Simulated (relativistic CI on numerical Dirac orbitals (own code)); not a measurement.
## Level scheme of Bh XXXV

Computed by Dirac-Coulomb-Breit CI, KLI orbitals optimised for each configuration, model QED, unscaled Slater integrals (own radial code, finite nucleus).

CI space (outside the closed core [Kr] 4d10 4f14): 5s2 5p6 5d5, 5s2 5p6 5d4 5f, 5s2 5p5 5d6, 5s2 5p6 5d4 5g, 5s2 5p6 5d4 6s, 5s2 5p5 5d5 5f, 5s 5p6 5d6, 5s2 5p6 5d3 5f 6s, 5s2 5p6 5d4 6p, 5s2 5p5 5d5 5g, 5s 5p6 5d5 5f, 5s2 5p6 5d3 6s 6p, 5s2 5p6 5d4 6d, 5s2 5p6 5d4 7s, 5s2 5p6 5d3 6s2, 5s2 5p6 5d2 5f 6s2, 5s2 5p6 5d2 5g 6s2, 5s2 5p5 5d3 5f 6s2, 5p6 5d7, 5p5 5d8, 5p5 5d7 5f. Double excitations out of closed p, d and f shells are left out; levels of such configurations are missing from the list, as are those of other unlisted configurations, and high levels can miss mixing partners. These lack a partner that the ground configuration has and come out too high: 5s2 5p5 5d5 5g.

The lowest level is 5s2 5p6 5d5 2D_5/2, with 26 % of that term; Hund's rules for 5s2 5p6 5d5 give 6S with J = 5/2, of which the calculation keeps J, while another term leads.

```tsv
No.	Configuration	Term	J	E (eV)	%	Next component (%)
1	5s2 5p6 5d5	2D	5/2	0.000	26	23 4P
2	5s2 5p6 5d5	6S	5/2	24.669	33	22 2F
3	5s2 5p6 5d5	4G	7/2	28.319	31	24 2F
4	5s2 5p6 5d5	2H	11/2	28.961	45	30 4G
5	5s2 5p6 5d5	4D	3/2	28.986	39	26 4P
6	5s2 5p6 5d5	2G	9/2	30.515	34	24 4G
7	5s2 5p6 5d5	2D	5/2	31.814	37	23 4D
8	5s2 5p6 5d5	2F	7/2	33.019	40	36 2G
9	5s2 5p6 5d5	4P	1/2	33.081	36	34 2S
10	5s2 5p6 5d5	2D	3/2	39.213	63	19 4F
11	5s2 5p6 5d5	6S	5/2	52.804	37	26 2D
12	5s2 5p6 5d5	4D	7/2	55.542	52	42 4G
13	5s2 5p6 5d5	4G	11/2	55.857	50	49 2I
14	5s2 5p6 5d5	4G	9/2	56.438	64	34 2G
15	5s2 5p6 5d5	2I	13/2	57.704	99	1 5s2 5p5 5d5 5f 2I
16	5s2 5p6 5d5	4D	1/2	57.775	78	19 2S
17	5s2 5p6 5d5	2F	5/2	58.740	42	32 4D
18	5s2 5p6 5d5	4P	3/2	58.894	53	35 4F
19	5s2 5p6 5d5	2H	9/2	60.898	51	48 4F
20	5s2 5p6 5d5	2G	7/2	61.261	60	35 2F
21	5s2 5p6 5d5	2D	3/2	61.911	82	16 4D
22	5s2 5p6 5d5	4F	5/2	62.084	65	26 2D
23	5s2 5p6 5d5	4P	1/2	64.200	49	42 2P
24	5s2 5p6 5d5	2G	7/2	64.404	48	32 2F
25	5s2 5p6 5d5	2G	9/2	66.833	80	11 2H
26	5s2 5p6 5d5	2P	3/2	71.237	74	23 2D
27	5s2 5p6 5d5	2D	5/2	72.945	81	9 2F
28	5s2 5p6 5d5	4P	5/2	84.802	34	26 2F
29	5s2 5p6 5d5	2F	7/2	87.730	28	27 4F
30	5s2 5p6 5d5	2H	11/2	88.416	54	26 2I
31	5s2 5p6 5d5	4D	3/2	88.701	32	28 2D
32	5s2 5p6 5d5	2G	9/2	90.337	49	20 4F
33	5s2 5p6 5d5	2D	5/2	91.904	57	23 2F
34	5s2 5p6 5d5	2G	7/2	92.768	49	36 2F
35	5s2 5p6 5d5	2P	1/2	94.744	43	38 2S
36	5s2 5p6 5d5	2D	3/2	100.564	74	15 2P
37	5s2 5p6 5d5	2D	5/2	119.587	37	23 2F
38	5p5 5d6(3F)	4G°	11/2	176.592	42	33 6F°
39	5p5 5d6(1D)	2D°	5/2	178.994	30	25 4P°
40	5p5 5d6(3P)	4D°	7/2	179.110	34	21 2F°
41	5p5 5d6(3F)	4F°	9/2	180.495	40	23 2G°
42	5d4(3P) 5f	4G°	5/2	182.882	22	18 2F°
43	5p5 5d6(1D)	2P°	1/2	183.556	41	21 4D°
44	5p5 5d6(3P)	4D°	7/2	187.494	32	23 2F°
45	5p5 5d6(1S)	2P°	3/2	189.802	31	19 4P°
```

Energies count from the lowest computed level; ° marks odd parity. Percentages are summed over parent terms; the parents shown are those of the largest component, closed shells are left out there.

The mean weight of the leading LS term, summed over parents, in these 45 levels is 48 %, and that of the leading jj configuration (from the same eigenvectors) 96 %, so jj coupling describes them better and the LS labels are nominal.

At this charge energies of transitions that change n are usually good to better than 1 %, and those within a shell (Δn = 0) to a few per cent. Terms inside the open d or f shell come out 10 to 20 % too wide with unscaled integrals.

LS names give the leading component of a level, which can be under half, so a name can repeat, a term be missing and a line seem to break the LS rules.

Run time: the calculation behind this took 27 s on one thread of Arm Neoverse N1. The host was shared with other jobs, which can slow a run.
